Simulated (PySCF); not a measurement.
## Ionisation energy of Pu(75+) by level of theory

Pu(75+) [Ar] 3d1 [3d3/2^1, M_J = 3/2] → Pu(76+) [Ar], as a difference of total energies. Computed with PySCF 2.14 in an uncontracted even-tempered set (15 s from 29 bohr⁻², ratio 2.8; 13 p from 38 bohr⁻², ratio 2.8; 8 d from 38 bohr⁻², ratio 2.8; 3 f from 120 bohr⁻², ratio 3), with the two-component X2C-1e Hamiltonian. Correlated levels: [Ne] frozen; the 72 highest virtual spinors dropped. "Screened" scales the spin-orbit matrix elements by Boettger's factors to mimic the two-electron term; Breit and QED terms are absent.

```json
{"method": "GHF (spin-free)", "ionisation energy (eV)": "9569.6"}
{"method": "GMP2 (spin-free)", "ionisation energy (eV)": "9569.1"}
{"method": "GHF (screened spin-orbit)", "ionisation energy (eV)": "9710.6"}
{"method": "GMP2 (screened spin-orbit)", "ionisation energy (eV)": "9710.3"}
```

Breit and QED terms and the two-electron picture change are absent.

The spin-free rows lack the spin-orbit shift.

For comparison: 9700 ± 100 eV (theoretical estimate listed by NIST; NIST Atomic Spectra Database, ionization energies).
